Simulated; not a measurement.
Reaction (silylene formation by 1,1-elimination): `C[SiH](F)[SiH2]F` → `C[SiH](F)F` + `[SiH2]`

Program: an electronic-structure code. Geometries: PBE0-D4/def2-TZVP. ΔE: electronic, gas phase. CCSD(T)/CBS is the MP2 limit (def2-TZVPP, def2-QZVPP) plus CCSD(T) − MP2 in def2-TZVPP, frozen cores. This one scheme is used for every species. DFT in def2-TZVPP. B3LYP here is the variant with VWN-RPA as its local correlation; programs differ in this. One conformer a species, not always the lowest.

(1) Is it downhill or uphill in electronic energy at CCSD(T)/CBS, and by how much? (An estimate is asked.)

(2) What do these levels give: PBE-D4, BLYP-D4, BHLYP-D4, B3LYP, HF/def2-QZVPP, MP2/CBS(def2)? (Best estimate.)

Largest T1 diagnostic among the species: 0.014.

Results:

(1) The program gave: Uphill: ΔE = +185.2 kJ/mol.

(2) The program gave: PBE-D4 202.5, BLYP-D4 180.0, BHLYP-D4 190.9, B3LYP 174.4, HF/def2-QZVPP 162.9, MP2/CBS(def2) 199.6 kJ/mol.

The D4 term adds +11.8 kJ/mol with B3LYP and +6.6 kJ/mol with PBE0; it sums over pairs of atoms, weighted by their polarisabilities, and B3LYP, whose exchange is more repulsive, gets the larger term. At CCSD(T), def2-SVP lies −19.3 kJ/mol from the extrapolated value and def2-TZVPP −9.0 kJ/mol. From BLYP to BHLYP (50 % exact exchange), in def2-TZVPP and without D4, ΔE moves by +14.2 kJ/mol.

Wall times of runs on species here (3 to 11 atoms): BLYP-D4/def2-TZVPP single point (3 runs), 0.25 to 2.7 s each; PBE0-D4/def2-TZVP vibrational analysis (3 runs), 0.9 s to 2.2 min each. They ran on 2 to 4 threads of AMD EPYC 7R13 or Arm Neoverse V1 (where recorded). Some hosts were shared, so the times are rough. The program was a development build.
